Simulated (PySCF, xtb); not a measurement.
C4H5NSi, SMILES C1C[SiH2]C=1C#N.

Harmonic wavenumbers (cm⁻¹) from GFN2-xTB (xtb) at its own minimum, in rising order: 143, 146, 235, 440, 441, 458, 517, 561, 608, 633, 719, 731, 763, 806, 999, 1047, 1134, 1195, 1207, 1453, 1615, 2297, 2301, 2341, 2972, 2993, 3068.

Problem. What does PBE-D3(BJ)/def2-SVP in PySCF give at its own minimum? (The exact figures need the calculation; the answer reports its results.)

Solution. 151, 154, 206, 456, 458, 503, 535, 615, 649, 684, 744, 768, 846, 917, 932, 1051, 1096, 1140, 1211, 1353, 1581, 2166, 2181, 2256, 2990, 3041, 3057. Paired by order, the mean absolute difference is 46 cm⁻¹ and the zero-point energies are 45.5 and 45.4 kcal/mol.
